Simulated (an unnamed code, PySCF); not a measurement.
C₃H₉BOS (SMILES COB(C)SC), singlet, geometry from GFN2-xTB, with bond 4-2 at 2.4 times its length. Base run: CASSCF(2,3)/STO-3G (PySCF).

PySCF was given this input:
```python
from pyscf import gto, scf, mcscf
import numpy

mol = gto.Mole()
mol.atom = '''
    B     0.08389416    0.52584247    0.20236313
    C     0.37771297    1.94597973    0.85397945
    H     0.98127927    1.86883691    1.75357320
    H    -1.84375619    3.17061945    1.48975723
    H     0.90372765    2.59782422    0.15704226
    O    -0.63353480    0.32097690   -0.91618411
    C    -1.23032507    1.34592091   -1.67219900
    H    -0.47777868    2.05155242   -2.03301305
    H    -1.72817203    0.87868227   -2.52243803
    H    -1.96482371    1.89134888   -1.07437616
    S     0.73827937   -0.96771928    0.97969146
    C     0.12466588   -2.27300213   -0.13675140
    H    -0.95959904   -2.24535422   -0.15585025
    H     0.47510123   -3.21912101    0.26091381
    H     0.52217947   -2.10692598   -1.13231892
'''
mol.basis = 'sto-3g'
mol.verbose = 3
mol.build()

mf = scf.RHF(mol)
mf.kernel()
mc = mcscf.CASSCF(mf, 3, 2)
mc.fix_spin_(ss=0.0)
mc.kernel()
occ = numpy.linalg.eigvalsh(mc.fcisolver.make_rdm1(mc.ci, mc.ncas, mc.nelecas))[::-1]
ss = mc.fcisolver.spin_square(mc.ci, mc.ncas, mc.nelecas)[0]
print('natural occupations', occ.round(4), ' <S^2>', round(ss, 4))
```

Programs used: unnamed code, PySCF; a row that names a program was run with it.

Each row names what was changed in the base input (with any setting that the change needs).

```csv
change,ΔE vs base (mEh),natural occupations,<S^2> of the state,outcome
base,0.000,1.30 0.70 0.00,0.00,converged
"active space = 6 electrons, 7 orbitals",-25.153,1.98 1.98 1.31 0.69 0.02 0.02 0.00,0.00,converged
conv_tol = 1e-5,0.005,1.30 0.70 0.00,0.00,converged
"code = unnamed; correction = SC-NEVPT2, all electrons",-246.4,-,-,converged
start = MP2 natural orbitals,0.000,1.30 0.70 0.00,0.00,converged
"active space = 10 electrons, 9 orbitals",[?],[?],0.00,converged
"active space = 6 electrons, 8 orbitals",-25.600,1.98 1.98 1.31 0.69 0.02 0.02 0.00 0.00,0.00,converged
"active space = 8 electrons, 6 orbitals",-,-,-,not converged
state_average = 2 states,[?],-,-,converged
code = unnamed,0.025,-,-,converged
correction = SC-NEVPT2,-246.4,1.30 0.70 0.00,0.00,converged
```

Fill in the missing entries.


- active space = 10 electrons, 9 orbitals, ΔE vs base (mEh): -51.117
- active space = 10 electrons, 9 orbitals, natural occupations: 1.99 1.98 1.98 1.97 1.31 0.69 0.03 0.03 0.02
- state_average = 2 states, ΔE vs base (mEh): 25.462

Active orbitals are taken around the Fermi level unless the row says otherwise; CASSCF can end in different local minima, and two programs can end on different orbitals. State-averaged rows give the lowest state.

The unnamed code warned in this series: the state or the total is in doubt.
